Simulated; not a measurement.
Values are calculated unless marked as measured or tabulated.
Es, configuration [Rn] 5f11 7s1 6d1 (not the ground configuration).

Level of theory: Dirac Kohn-Sham, BLYP, spin-unpolarised, spherical densities, finite nucleus; open shells fill j = l - 1/2 first; Fermi nuclear charge, rms radius 5.85 fm (estimated from 0.836 A^(1/3) + 0.57 fm) (a radial shooting solver on a logarithmic mesh with Libxc functionals).

Energy parts (Ry):
| part | energy |
|---|---|
| total | -67941.9689 |
| kinetic | 86832.3117 |
| electron-nucleus | -178757.8473 |
| Hartree | 25086.4723 |
| exchange-correlation | -1102.9055 |

Orbitals (lengths in bohr, moments of r in powers of bohr; r(max) is where P^2 peaks):
orbital	occ.	eigenvalue (Ry)	<r^2>	<r^4>	r(max)
1s1/2	2	-10186.68	0.0002116	1.315e-07	0.007067
2s1/2	2	-1957.565	0.003075	0.00001713	0.04325
2p1/2	2	-1895.402	0.002077	9.520e-06	0.03013
2p3/2	4	-1487.467	0.003233	0.00002059	0.04002
3s1/2	2	-505.3436	0.01996	0.0006080	0.1226
3p1/2	2	-476.2718	0.01776	0.0005066	0.1129
3p3/2	4	-380.4876	0.02379	0.0008866	0.1323
3d3/2	4	-334.5295	0.01768	0.0005500	0.1011
3d5/2	6	-315.9800	0.01926	0.0006420	0.1062
4s1/2	2	-133.9285	0.09118	0.01190	0.2719
4p1/2	2	-120.3937	0.08997	0.01185	0.2670
4p3/2	4	-94.51174	0.1158	0.01948	0.3039
4d3/2	4	-73.06590	0.1130	0.01957	0.2906
4d5/2	6	-68.44503	0.1209	0.02232	0.3008
4f5/2	6	-40.18292	0.1101	0.02106	0.2515
4f7/2	8	-38.90786	0.1137	0.02242	0.2559
5s1/2	2	-30.53761	0.3745	0.1960	0.5544
5p1/2	2	-24.96936	0.3995	0.2269	0.5658
5p3/2	4	-18.32144	0.5153	0.3784	0.6396
5d3/2	4	-10.15455	0.6267	0.5906	0.6783
5d5/2	6	-9.16902	0.6749	0.6871	0.7016
5f5/2	6	-0.34989	1.666	7.334	0.8401
5f7/2	5	-0.21984	1.875	10.55	0.8584
6s1/2	2	-4.18667	1.840	4.920	1.166
6p1/2	2	-2.54568	2.323	8.214	1.264
6p3/2	4	-1.54272	3.392	18.08	1.487
6d3/2	1	-0.05770	21.54	1316	2.355
6d5/2	0	-0.03333	33.17	3373	2.666
7s1/2	1	-0.29037	17.68	512.4	3.245
7p1/2	0	-0.09564	37.83	2613	4.431
7p3/2	0	-0.05791	60.82	6825	5.593

The highest occupied level is 6d3/2 at -0.785 eV. The configuration is held as typed, so some empty levels lie below it. The density falls to 0.001 e/bohr^3 at r = 4.93 bohr.

Run time: the run behind this took 0.33 s of wall time on one thread (processor not recorded).
